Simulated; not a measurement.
`N[SiH](F)[O][SnH3]` and `CO[SiH](N)F` differ in one atom or group.

PBE0-D4/def2-TZVP geometries, multiplicity 1. Each molecule was computed in one conformer, which needn't be the lowest.

Elements past krypton have def2 core potentials.

```tsv
property	`N[SiH](F)[O][SnH3]`
LUMO energy (ωB97M-V/def2-TZVPP) / eV	0.94
size of the dipole moment (B3LYP/def2-TZVPP) / D	2.75
HOMO energy (ωB97M-V/def2-TZVPP) / eV	-10.20
LUMO energy (B3LYP/def2-TZVPP) / eV	-0.77
HOMO–LUMO gap (ωB97M-V/def2-TZVPP) / eV	11.14
HOMO–LUMO gap (B3LYP/def2-TZVPP) / eV	6.79
```

Q: What does the change do to each property? (Best estimate.)

A: the program gave:
```json
{"property": "LUMO energy (ωB97M-V/def2-TZVPP) / eV", "`CO[SiH](N)F`": "2.39", "shift": "1.45"}
{"property": "size of the dipole moment (B3LYP/def2-TZVPP) / D", "`CO[SiH](N)F`": "0.82", "shift": "-1.93"}
{"property": "HOMO energy (ωB97M-V/def2-TZVPP) / eV", "`CO[SiH](N)F`": "-10.35", "shift": "-0.15"}
{"property": "LUMO energy (B3LYP/def2-TZVPP) / eV", "`CO[SiH](N)F`": "0.64", "shift": "1.41"}
{"property": "HOMO–LUMO gap (ωB97M-V/def2-TZVPP) / eV", "`CO[SiH](N)F`": "12.74", "shift": "1.60"}
{"property": "HOMO–LUMO gap (B3LYP/def2-TZVPP) / eV", "`CO[SiH](N)F`": "8.29", "shift": "1.50"}
```

With PBE0 the HOMO falls by 0.11 eV and the LUMO rises by 1.51 eV, so the gap widens by about 1.62 eV. PBE moves the HOMO by -0.05 eV and ωB97M-V by -0.15 eV. Dipoles are sizes alone; their direction can turn.

B3LYP here is the variant with VWN-RPA as its local correlation; programs differ in this.

Positive LUMOs are unbound, so they and the gaps depend on the basis.

Wall-clock times of runs on species here (11 atoms): PBE0-D4/def2-TZVPP single point (2 runs), 1.5 to 6 s each on 2 to 4 threads; B97M-V/def2-TZVPP single point, 4.2 s on 4 threads; PBE0-D4/def2-TZVP relaxation (2 runs), 23 to 30 s each on 2 to 4 threads, plus one NVIDIA H100 GPU for one of the runs; PBE0-D4/def2-TZVP vibrational analysis, 87 s on 4 threads. The processor was AMD EPYC 7R13 (where recorded). Some hosts and some GPUs were shared, so the times are rough. The program was a development build.
